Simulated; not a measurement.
The numbers below are computed, except where a source is named.
Species: Th7+. Configuration: [Hg] 6p3. Code: a radial shooting solver on a logarithmic mesh with Libxc functionals. Model: scalar-relativistic Kohn-Sham, PBE, spin-unpolarised, spherical densities, point nucleus.

Unscreened Slater integrals over Kohn-Sham orbitals (hartree).

\begin{tabular}{lr}
integral & value \\ \hline
F0(6p,6p) & 0.53049 \\
F2(6p,6p) & 0.29360 \\
F0(6p,6s) & 0.56614 \\
G1(6p,6s) & 0.36340 \\
F0(6p,5d) & 0.63495 \\
F2(6p,5d) & 0.22989 \\
G1(6p,5d) & 0.071831 \\
G3(6p,5d) & 0.069377 \\
F0(6p,5p) & 0.65103 \\
F2(6p,5p) & 0.20038 \\
G0(6p,5p) & 0.036303 \\
G2(6p,5p) & 0.050477 \\
F0(6s,6s) & 0.61507 \\
F0(6s,5d) & 0.71560 \\
G2(6s,5d) & 0.13085 \\
F0(6s,5p) & 0.73774 \\
G1(6s,5p) & 0.068638 \\
F0(5d,5d) & 0.97753 \\
F2(5d,5d) & 0.52020 \\
F4(5d,5d) & 0.35450 \\
F0(5d,5p) & 1.0501 \\
F2(5d,5p) & 0.54982 \\
G1(5d,5p) & 0.68449 \\
G3(5d,5p) & 0.43194 \\
F0(5p,5p) & 1.1468 \\
F2(5p,5p) & 0.62011 \\
\end{tabular}

Derived for the open shells (J is the average intra-shell exchange parameter used in DFT+U). 6p: J = F2/5 = 0.05872 hartree.

Time and hardware: the calculation behind this took 0.18 s of wall time on one thread (processor not recorded).
